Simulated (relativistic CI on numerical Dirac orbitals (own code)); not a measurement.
## Bk XXXIV: computed level list

Calculated at this level of theory: Dirac-Coulomb-Breit CI, separate exchange-only KLI orbitals for each configuration, model QED (radiative potential, 1s self-energy scaled to tabulated hydrogen-like ionisation energies), unscaled Slater integrals (own radial code, finite nucleus).

CI space (outside the closed core [Kr] 4d10): 4f¹⁴5s²5p², 4f¹⁴5s5p³, 4f¹⁴5s²5p5d, 4f¹⁴5p⁴, 4f¹⁴5s²5d², 4f¹⁴5s5p²5d, 4f¹⁴5s²5p5f, 4f¹⁴5s²5p5g, 4f¹⁴5p²5d², 4f¹⁴5s5p²5f, 4f¹⁴5s²5f², 4f¹²5s²5p⁴, 4f¹³5s²5p³, 4f¹⁴5p³5d, 4f¹³5s5p⁴, 4f¹⁴5s5p5d². Levels of other configurations are missing.

```
No.  Configuration  Term  J   E (eV)   %  Landé g         jj configuration (%)
 41    4f¹⁴5s²5p5f    ³G  3  384.617  45    0.875             5p1/2 5f5/2 (59)
 42    4f¹⁴5s5p²5d    ⁵D  0  385.145  84             5s 5p1/2 5p3/2 5d3/2 (97)
 43    4f¹⁴5s5p²5d    ⁵D  1  385.597  54    1.158    5s 5p1/2 5p3/2 5d3/2 (99)
 44    4f¹⁴5s5p²5d    ⁵F  2  385.693  44    1.060    5s 5p1/2 5p3/2 5d3/2 (91)
 45    4f¹⁴5s5p²5d    ⁵F  3  388.346  38    1.126    5s 5p1/2 5p3/2 5d3/2 (69)
 46      4f¹⁴5s5p³   ¹P°  1  389.352  37    1.191              5s 5p3/2^3 (96)
 47    4f¹⁴5s²5p5f    ³F  2  390.224  37    0.925             5p1/2 5f5/2 (77)
 48    4f¹⁴5s5p²5d    ³G  4  390.610  25    1.131    5s 5p1/2 5p3/2 5d3/2 (57)
 49    4f¹⁴5s²5p5f    ³D  3  394.320  37    1.201             5p1/2 5f7/2 (72)
 50    4f¹⁴5s²5p5f    ³G  4  398.194  22    1.152             5p1/2 5f7/2 (55)
 51    4f¹⁴5s5p²5d    ³F  2  399.230  64    0.918    5s 5p1/2 5p3/2 5d3/2 (86)
 52    4f¹⁴5s5p²5d    ⁵P  3  401.382  30    1.355    5s 5p1/2 5p3/2 5d3/2 (69)
 53    4f¹⁴5s5p²5d    ³P  1  401.744  22    1.489    5s 5p1/2 5p3/2 5d3/2 (96)
 54    4f¹⁴5s5p²5d    ³D  2  402.035  30    1.407    5s 5p1/2 5p3/2 5d3/2 (90)
 55    4f¹⁴5s5p²5d    ⁵D  4  402.162  49    1.395    5s 5p1/2 5p3/2 5d5/2 (99)
 56    4f¹⁴5s5p²5d    ³D  1  403.631  34    1.116    5s 5p1/2 5p3/2 5d3/2 (92)
 57    4f¹⁴5s5p²5d    ³G  3  407.265  36    0.915    5s 5p1/2 5p3/2 5d3/2 (77)
 58    4f¹⁴5s5p²5d    ³G  5  409.783  58    1.279    5s 5p1/2 5p3/2 5d5/2 (98)
 59    4f¹⁴5s5p²5d    ³P  2  410.190  39    1.367    5s 5p1/2 5p3/2 5d5/2 (94)
 60    4f¹⁴5s5p²5d    ³D  1  410.515  55    0.935    5s 5p1/2 5p3/2 5d3/2 (74)
 61    4f¹⁴5s5p²5d    ³P  0  414.455  78             5s 5p1/2 5p3/2 5d3/2 (87)
 62    4f¹⁴5s5p²5d    ³F  3  414.942  41    1.240    5s 5p1/2 5p3/2 5d5/2 (91)
 63    4f¹⁴5s5p²5d    ³F  2  416.729  31    1.018    5s 5p1/2 5p3/2 5d3/2 (74)
 64    4f¹⁴5s5p²5d    ³P  1  418.117  42    1.151    5s 5p1/2 5p3/2 5d5/2 (65)
 65    4f¹⁴5s5p²5d    ³D  3  418.478  56    1.268    5s 5p1/2 5p3/2 5d5/2 (90)
 66    4f¹⁴5s5p²5d    ¹D  2  419.362  40    1.114    5s 5p1/2 5p3/2 5d5/2 (79)
 67    4f¹⁴5s5p²5d    ¹G  4  419.478  49    1.133    5s 5p1/2 5p3/2 5d5/2 (91)
 68    4f¹⁴5s5p²5d    ³D  3  424.455  38    1.228    5s 5p1/2 5p3/2 5d5/2 (88)
 69    4f¹⁴5s5p²5d    ³D  1  424.582  43    0.878    5s 5p1/2 5p3/2 5d5/2 (94)
 70    4f¹⁴5s5p²5d    ³F  4  425.439  51    1.170    5s 5p1/2 5p3/2 5d5/2 (87)
 71    4f¹⁴5s5p²5d    ³P  1  429.425  32    1.377    5s 5p1/2 5p3/2 5d5/2 (96)
 72    4f¹⁴5s5p²5d    ³P  0  429.508  47             5s 5p1/2 5p3/2 5d5/2 (88)
 73    4f¹⁴5s5p²5d    ³D  2  430.251  46    1.165    5s 5p1/2 5p3/2 5d5/2 (94)
 74    4f¹⁴5s5p²5d    ¹F  3  431.614  42    1.070    5s 5p1/2 5p3/2 5d5/2 (90)
 75    4f¹⁴5s5p²5d    ³P  2  433.336  37    1.150    5s 5p1/2 5p3/2 5d5/2 (89)
 76     4f¹⁴5s²5d²    ³F  2  452.765  66    0.792                 5d3/2^2 (90)
 77     4f¹⁴5s²5d²    ³P  0  458.085  65                          5d3/2^2 (90)
 78     4f¹³5s²5p³    ⁵F  5  460.911  56    1.243  4f7/2^7 5p1/2 5p3/2^2 (100)
 79     4f¹³5s²5p³    ³F  4  461.272  38    1.216  4f7/2^7 5p1/2 5p3/2^2 (100)
 80     4f¹³5s²5p³    ³F  3  462.230  45    1.178   4f7/2^7 5p1/2 5p3/2^2 (99)
 81     4f¹³5s²5p³    ³F  2  462.290  52    0.938  4f7/2^7 5p1/2 5p3/2^2 (100)
 82    4f¹⁴5s5p²5f   ³F°  3  464.896  24    1.063        5s 5p1/2^2 5f5/2 (84)
 83        4f¹⁴5p⁴    ³P  1  464.965  86    1.422           5p1/2 5p3/2^3 (86)
 84     4f¹³5s²5p³    ³G  5  465.189  78    1.152  4f7/2^7 5p1/2 5p3/2^2 (100)
 85        4f¹⁴5p⁴    ¹D  2  465.252  60    1.134           5p1/2 5p3/2^3 (85)
```

Energies count from the lowest computed level; ° marks odd parity. Filled j subshells are mostly left out of the jj labels.

The mean weight of the leading LS term, summed over parents, in these 45 levels is 46 %, and that of the leading jj configuration (from the same eigenvectors) 86 %, so jj coupling describes them better and the LS labels are nominal.

At this charge energies of transitions that change n are usually good to better than 1 %, and those within a shell (Δn = 0) to a few per cent.

LS names give the leading component of a level, which can be under half, so a name can repeat, a term be missing and a line seem to break the LS rules.

Time and hardware: the run behind this took 1.4 s of wall time on one thread (processor not recorded).
